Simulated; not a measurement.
# Molecular dynamics of C$_{2}$H$_{7}$AlFN

The input (input.yaml):

```yaml
crystal:
  periodic: [false, false, false]
  atoms:
    - { symbol: C, position_ang: [-1.241632, 0.496124, 0.819372] }
    - { symbol: C, position_ang: [0.075485, 0.068352, 0.273563] }
    - { symbol: "N", position_ang: [1.14955, 0.21133, 1.023392] }
    - { symbol: F, position_ang: [-0.444656, 0.442142, -2.625189] }
    - { symbol: Al, position_ang: [0.397461, -0.731477, -1.624362] }
    - { symbol: H, position_ang: [-1.215797, 0.963855, 1.821921] }
    - { symbol: H, position_ang: [-1.917509, -0.379112, 0.839847] }
    - { symbol: H, position_ang: [-1.697726, 1.193122, 0.091843] }
    - { symbol: H, position_ang: [2.058764, -0.048725, 0.621596] }
    - { symbol: H, position_ang: [1.144354, 0.586732, 1.981405] }
    - { symbol: H, position_ang: [-0.277879, -2.218686, -1.587918] }
    - { symbol: H, position_ang: [2.046485, -0.638756, -1.60137] }
basis:
  gaussian: { orbitals: "6-31G" }
hamiltonian:
  xc: pbe
  dispersion: d4
md:
  timestep: 1.0
  n_steps: 109
  ensemble: nve
  temperature: 1000.0
  initial_velocities: maxwell_boltzmann
  seed: 879613
  masses: [{ species: H, mass: 2.014 }]
```

Command:

```bash
$ dft run input.yaml --threads 1 --pin off --max-ram 2048MiB --backend cpu --events-out ev --progress --plain --runs-dir out
```

It starts from a relaxed structure.

Output, in part (step lines, the closing report, with atoms numbered from 0):

```
md step     0: t =     0.00 fs  T =  1000.0 K  F+E_penalty+E_count = -12979.63130955 eV  E_kin = 1.292600 eV  conserved = -12978.33870957 eV  (25 SCF iters)
[... lines left out ...]
Total energy: -12978.97735474 eV, -476.9686203200 hartree
Atom 0 at    -1.115659     0.654842     0.409605 Å, force     2.187963     4.850032     0.132200 eV/Å
Atom 1 at     0.221004     0.091743     0.249251 Å, force     0.374130    -0.866561    -0.577720 eV/Å
Atom 2 at     1.057088     0.023850     1.273845 Å, force     0.129406    -0.042084    -1.262506 eV/Å
Atom 3 at    -0.766179     0.304346    -2.285223 Å, force    -1.027671     0.865644    -0.823936 eV/Å
Atom 4 at     0.517339    -0.666057    -1.693480 Å, force     0.415254    -0.212600     0.536937 eV/Å
Atom 5 at    -1.058051     1.321564     1.347030 Å, force    -0.659915    -0.317848    -0.916729 eV/Å
Atom 6 at    -1.827170    -0.054858     0.578395 Å, force    -2.505777    -2.430747     0.168480 eV/Å
Atom 7 at    -1.344549     1.271116    -0.566138 Å, force     0.119260    -1.185059     1.620080 eV/Å
Atom 8 at     1.953858    -0.362541     0.955690 Å, force     0.232541     0.166278     1.212593 eV/Å
Atom 9 at     0.882517     0.388118     2.226609 Å, force     0.234367    -0.227123    -0.217910 eV/Å
Atom 10 at     0.034693    -2.172532    -1.514919 Å, force     0.039122    -0.615920     0.099259 eV/Å
Atom 11 at     1.950313    -0.291174    -2.293439 Å, force     0.461319     0.015988     0.029252 eV/Å
Dipole moment:     0.306495     0.256579     1.544555 e Å
```

The steps, from the saved trajectory:

```csv
time (fs),T (K),potential energy less start (eV),conserved less start (meV/atom)
0,1000,0.000,0.00
3,547,0.610,2.01
6,571,0.560,0.53
9,339,0.871,1.38
12,353,0.855,1.51
15,638,0.472,0.40
18,443,0.740,1.68
21,608,0.514,0.61
24,490,0.675,1.27
27,454,0.722,1.33
30,589,0.540,0.72
33,395,0.802,1.70
36,573,0.560,0.65
39,564,0.578,1.18
42,523,0.634,1.44
45,704,0.390,0.61
48,418,0.771,1.60
51,457,0.712,0.81
54,465,0.705,1.11
57,408,0.784,1.52
60,663,0.446,0.93
63,642,0.475,1.00
66,635,0.483,0.94
69,564,0.574,0.93
72,277,0.954,1.60
75,468,0.699,0.99
78,516,0.638,0.99
81,620,0.502,0.91
84,638,0.478,0.83
87,333,0.881,1.60
90,409,0.777,1.08
93,380,0.813,0.96
96,431,0.750,1.22
99,589,0.543,0.92
102,476,0.693,1.33
105,550,0.595,1.19
108,580,0.551,0.69
```

The run went to its last step. The conserved energy stayed within 2.1 meV per atom of its start (net change 1.1 meV per atom), so the integration is sound. Over the second half the temperature averaged 0.51 of the 1000 K drawn at the start: a run that starts near a minimum puts about half its kinetic energy into the potential. A run of 0.11 ps of so small a system gives no equilibrium averages. Limits of this set-up: no polarisation functions.

The same pairs are bonded in the first frame and the last. Pairs count as bonded within 1.25 times the sum of covalent radii (0.12 Å more for H–H).

Last frame:

```xyz
12
Properties=species:S:1:pos:R:3
C -1.116 0.655 0.410
C 0.221 0.092 0.249
N 1.057 0.024 1.274
F -0.766 0.304 -2.285
Al 0.517 -0.666 -1.694
H -1.058 1.322 1.347
H -1.827 -0.055 0.578
H -1.345 1.271 -0.566
H 1.954 -0.362 0.956
H 0.882 0.388 2.227
H 0.035 -2.172 -1.515
H 1.950 -0.291 -2.293
```

The run took 8.3 min on 1 thread of Intel(R) Xeon(R) Platinum 8259CL CPU @ 2.50GHz (Skylake/Cascade Lake), on a shared host, peak memory 0.14 GiB.
